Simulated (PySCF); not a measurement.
These are PBE-D3(BJ)/def2-TZVP // PBE0-D3(BJ)/def2-TZVP run with PySCF values and carry that method's errors.

```python
import json, numpy as np
from pyscf import gto, dft
from fastk import lowrank_exchange
atoms = """
C      1.720499    -0.276640     0.677089
C      1.011050     0.726786    -0.174408
Si    -0.624860     0.743937    -0.658413
C     -1.894183    -0.540064    -0.201118
H      2.143837     0.188194     1.574696
H      1.062656    -1.083942     1.008183
H      2.556979    -0.737439     0.139530
H      1.618928     1.554818    -0.535354
H     -1.121479     1.846138    -1.513695
H     -2.731956    -0.088901     0.335893
H     -1.445864    -1.302278     0.438724
H     -2.295608    -1.030607    -1.091131
"""
def scf(charge, spin, dm0=None):
    mol = gto.M(atom=atoms, basis='def2-tzvp', ecp={}, charge=charge, spin=spin, verbose=4, max_memory=1540)
    mf = dft.KS(mol, xc='pbe').density_fit(auxbasis="def2-universal-jkfit")
    mf.disp = 'd3bj'
    mf.grids.level = 3
    mf.conv_tol = 1e-8
    mf.max_cycle = 60
    mf.kernel(dm0)
    if not mf.converged:
        mf = mf.newton().run(mf.mo_coeff, mf.mo_occ).undo_soscf()
    return mf
mf = scf(0, 0)
lowrank_exchange(mf)  # same exchange matrices as the stock routine, built faster for response steps
e, occ = np.ravel(mf.mo_energy), np.ravel(mf.mo_occ)
ev = 27.211386245988
occupied, empty = np.sort(e[occ > 0]) * ev, np.sort(e[occ == 0]) * ev
print("highest occupied levels (eV):", np.round(occupied[-6:], 3))
print("lowest empty levels (eV):", np.round(empty[:6], 3))
res = dict(converged=bool(mf.converged), energy=mf.e_tot, dispersion=float(mf.get_dispersion()) if mf.do_disp() else 0.0, nlc=bool(mf.do_nlc()), nao=mf.mol.nao, cycles=mf.cycles,
           occupied=occupied[-8:].tolist(), empty=empty[:8].tolist(), dipole=mf.dip_moment().tolist(), s2=float(mf.spin_square()[0]),
           mulliken=mf.mulliken_pop(verbose=3)[1].tolist(), meta_lowdin=mf.mulliken_meta(verbose=3)[1].tolist())
mf.grids = dft.gen_grid.Grids(mf.mol).set(level=1).build()  # coarser grid for the response steps
res["stable_to_uks"] = bool(mf.stability(internal=False, external=True, return_status=True)[3])
json.dump(res, open("result.json", "w"))
```

Output (fastk is a local helper that only speeds up exchange builds; the second block of atomic charges is the meta-Löwdin one):

```
nuclear repulsion = 155.154798708161
number of shells = 78
number of NR pGTOs = 265
number of NR cGTOs = 178
basis = def2-tzvp
ecp = {}

******** <class 'pyscf.df.df_jk.DFRKS'> ********
method = DFRKS
initial guess = minao
damping factor = 0
level_shift factor = 0
DIIS = <class 'pyscf.scf.diis.CDIIS'>
diis_start_cycle = 1
diis_space = 8
diis_damp = 0
SCF conv_tol = 1e-08
SCF conv_tol_grad = None
SCF max_cycles = 60
direct_scf = False
XC library pyscf.dft.libxc version 7.1.2
    S. Lehtola, C. Steigemann, M. J. T. Oliveira, and M. A. L. Marques,  SoftwareX 7, 1–5 (2018)
XC functionals = pbe
    J. P. Perdew, K. Burke, and M. Ernzerhof,  Phys. Rev. Lett. 77, 3865 (1996)
    J. P. Perdew, K. Burke, and M. Ernzerhof,  Phys. Rev. Lett. 78, 1396 (1997)
    J. P. Perdew, K. Burke, and M. Ernzerhof,  Phys. Rev. Lett. 77, 3865 (1996)
    J. P. Perdew, K. Burke, and M. Ernzerhof,  Phys. Rev. Lett. 78, 1396 (1997)
radial grids:
    Treutler-Ahlrichs [JCP 102, 346 (1995); DOI:10.1063/1.469408] (M4) radial grids

becke partition: Becke, JCP 88, 2547 (1988); DOI:10.1063/1.454033
grids dens level: 3
symmetrized grids: False
small_rho_cutoff = 0
Initial guess from minao.
tot grids = 140000
Calc dispersion correction with DFTD3.
Parameters: xc=pbe, version=d3bj, atm=False
init E= -408.303204727808
  HOMO = -0.259001328667818  LUMO = -0.0982184164936193  gap/eV = 4.37513
cycle= 1 E= -408.157988557014  delta_E= 0.145  |g|= 0.752  |ddm|=  2.5
  HOMO = -0.122592266767136  LUMO = 0.0181386161716901  gap/eV = 3.82948
cycle= 2 E= -407.477880440529  delta_E= 0.68  |g|= 1.56  |ddm|= 2.21
  HOMO = -0.188426485141182  LUMO = -0.041027836099456  gap/eV = 4.01092
cycle= 3 E= -408.280833429503  delta_E= -0.803  |g|= 0.335  |ddm|= 1.95
  HOMO = -0.177094709833188  LUMO = -0.0458019513188219  gap/eV = 3.57266
cycle= 4 E= -408.314961498735  delta_E= -0.0341  |g|= 0.113  |ddm|= 0.345
  HOMO = -0.179730058677755  LUMO = -0.0494710455016865  gap/eV = 3.54453
cycle= 5 E= -408.318108434296  delta_E= -0.00315  |g|= 0.0293  |ddm|= 0.0923
  HOMO = -0.178688936620802  LUMO = -0.0479675510252022  gap/eV = 3.55711
cycle= 6 E= -408.31839409534  delta_E= -0.000286  |g|= 0.00551  |ddm|= 0.0318
  HOMO = -0.179190805856102  LUMO = -0.048335339926652  gap/eV = 3.56076
cycle= 7 E= -408.318402807351  delta_E= -8.71e-06  |g|= 0.00193  |ddm|= 0.00632
  HOMO = -0.17913880293781  LUMO = -0.0482878686307586  gap/eV = 3.56064
cycle= 8 E= -408.318403636547  delta_E= -8.29e-07  |g|= 0.000677  |ddm|= 0.00156
  HOMO = -0.179129079981497  LUMO = -0.0482810135462195  gap/eV = 3.56056
cycle= 9 E= -408.318403753825  delta_E= -1.17e-07  |g|= 8.02e-05  |ddm|= 0.000553
  HOMO = -0.179133653519134  LUMO = -0.0482871304007872  gap/eV = 3.56052
cycle= 10 E= -408.318403755515  delta_E= -1.69e-09  |g|= 1.93e-05  |ddm|= 9.04e-05
  HOMO = -0.179133710234737  LUMO = -0.0482853168897073  gap/eV = 3.56057
Extra cycle  E= -408.318403755146  delta_E= 3.69e-10  |g|= 3.92e-05  |ddm|= 4.98e-05
converged SCF energy = -408.318403755146
highest occupied levels (eV): [-9.835 -9.712 -9.056 -8.001 -7.554 -4.874]
lowest empty levels (eV): [-1.314 -0.055  0.787  0.896  1.535  1.889]
Calc dispersion correction with DFTD3.
Parameters: xc=pbe, version=d3bj, atm=False
Dipole moment(X, Y, Z, Debye): -0.93305, -0.71573,  0.18695
 ** Mulliken atomic charges  **
charge of    0C =     -0.30751
charge of    1C =     -0.27054
charge of    2Si =      0.17119
charge of    3C =     -0.47360
charge of    4H =      0.12124
charge of    5H =      0.10160
charge of    6H =      0.12120
charge of    7H =      0.11326
charge of    8H =     -0.00848
charge of    9H =      0.14486
charge of   10H =      0.14173
charge of   11H =      0.14505
 ** Mulliken atomic charges  **
charge of    0C =     -0.33046
charge of    1C =     -0.43788
charge of    2Si =      0.52187
charge of    3C =     -0.59587
charge of    4H =      0.12247
charge of    5H =      0.10941
charge of    6H =      0.12251
charge of    7H =      0.13358
charge of    8H =     -0.07333
charge of    9H =      0.14298
charge of   10H =      0.14166
charge of   11H =      0.14307
tot grids = 41728
rhf_real2complex: lowest eigs of H = [0.54378962 0.54481706 0.5496709 ]
<class 'pyscf.df.df_jk.DFRKS'> wavefunction is stable in the real -> complex stability analysis
rhf_external: lowest eigs of H = [0.06311242 0.1430468  0.18277747]
<class 'pyscf.df.df_jk.DFRKS'> wavefunction is stable in the RHF/RKS -> UHF/UKS stability analysis
```

Cost: very roughly 60 core-seconds.
